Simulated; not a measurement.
## Redistribution: C2H2F3I + C2H6O → C2H3F3O + C2H5I

Gas-phase species: C2H2F3I `FC(F)(F)CI`, singlet; C2H6O `CCO`, singlet; C2H3F3O (2,2,2-trifluoroethanol) `OCC(F)(F)F`, singlet; C2H5I `CCI`, singlet. The partners trade I for OH; both sit on C, so the bond types are kept.

Shapes, held fixed at every level: PBE0-D4/def2-TZVP. Flexible molecules stand in one conformer, not always the lowest. Programs: an electronic-structure code. The zero-point and thermal change to 298 K, harmonic and unscaled (PBE0-D4/def2-TZVP), is +1.0 kJ/mol.

**What was measured.** Tabulated heats of formation (Active Thermochemical Tables, CRC Handbook of Chemistry and Physics): C2H2F3I -644.5 (CRC); C2H6O -234.6 (ATcT); C2H3F3O -888.4 (CRC); C2H5I -7.1 (ATcT) kJ/mol, which give ΔH(298 K) = -16.4 kJ/mol.

| level | kind | ΔH (kJ/mol) | computed − measured |
| --- | --- | --- | --- |
| SPW92/def2-TZVPP | LDA | -11.2 | +5.2 |
| PBE-D4/def2-TZVPP | GGA | -10.8 | +5.6 |
| B3LYP-D4/def2-TZVPP | global hybrid | -11.1 | +5.3 |
| PBE0-D4/def2-TZVPP | global hybrid | -11.8 | +4.6 |
| r2SCAN0-D4/def2-TZVPP | global hybrid | -12.7 | +3.7 |
| wB97M-V/def2-TZVPP | range-separated hybrid | -10.0 | +6.4 |
| CCSD(T)/def2-TZVPP | coupled cluster or CI | -11.0 | +5.4 |

Nearest: r2SCAN0-D4/def2-TZVPP (+3.7); farthest: wB97M-V/def2-TZVPP (+6.4). 7 of 7 levels lie within 10 kJ/mol. The heats of C2H2F3I (1,1,1-trifluoro-2-iodoethane), C2H3F3O (2,2,2-trifluoroethanol) come from older tables and can be uncertain by 10 kJ/mol or more. For atoms past krypton def2 sets carry core potentials with scalar relativity. Outer-core shells of I are correlated, in sets that cover them unevenly.

Time and hardware: 32 timed runs behind this (inputs of 8 to 9 atoms) took 0.7 s to 4.8 min of wall time each (median 2.7 s), on 2 to 4 threads of AMD EPYC 9R45 or Arm Neoverse V2 (where recorded). Of these: PBE-D4/def2-TZVPP single point (4 runs), 0.75 to 2.2 s each; PBE0-D4/def2-TZVP vibrational analysis (4 runs), 39 s to 2.1 min each. The times give a sense of scale, and aren't a controlled comparison. Some hosts were shared, and the program was a development build.
